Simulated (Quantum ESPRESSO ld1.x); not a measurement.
Pa20+, 71 electrons, occupied as [Xe] 4f14 5d3 (the NIST ground configuration). Calculated with ld1.x of Quantum ESPRESSO 7.5: scalar-relativistic Kohn-Sham, LDA (Slater exchange, VWN5 correlation), spin-polarised, spherical densities, point nucleus; open shells are filled with parallel spins first.

Radial electron density D(r) = 4 pi r^2 rho(r):

| r (bohr) | D(r) (e/bohr) | spin D(r) |
|---|---|---|
| 0.001611 | 38.24 | -0.000350 |
| 0.002098 | 51.80 | -0.000465 |
| 0.002754 | 68.84 | -0.000603 |
| 0.003585 | 87.49 | -0.000744 |
| 0.004669 | 106.2 | -0.000870 |
| 0.006128 | 122.2 | -0.000956 |
| 0.00798 | 130.4 | -0.000961 |
| 0.01047 | 128.9 | -0.000783 |
| 0.01364 | 120.5 | 0.0000765 |
| 0.0179 | 115.2 | 0.00400 |
| 0.02331 | 125.8 | 0.0185 |
| 0.03035 | 153.1 | 0.0641 |
| 0.03984 | 176.6 | 0.187 |
| 0.05188 | 169.1 | 0.426 |
| 0.06809 | 143.6 | 0.757 |
| 0.08867 | 146.9 | 0.903 |
| 0.1164 | 170.2 | 0.522 |
| 0.1515 | 147.7 | -0.00719 |
| 0.1973 | 106.0 | 0.497 |
| 0.259 | 113.9 | 1.71 |
| 0.3373 | 113.6 | 1.07 |
| 0.4427 | 66.86 | 0.00736 |
| 0.5765 | 36.67 | 2.66 |
| 0.7566 | 23.97 | 5.42 |
| 0.9853 | 9.448 | 3.44 |
| 1.283 | 1.524 | 0.785 |
| 1.684 | 0.07357 | 0.0505 |
| 2.193 | 0.0009734 | 0.000814 |

D(r) has 4 maxima, at r = 0.00878, 0.0428, 0.120, 0.297 bohr, and minima at 0.0176, 0.0762, 0.214 bohr, inside which lie 1.85, 10.86, 30.19 electrons.

Time and hardware: the run behind this took 0.83 s of wall time on one thread (processor not recorded).
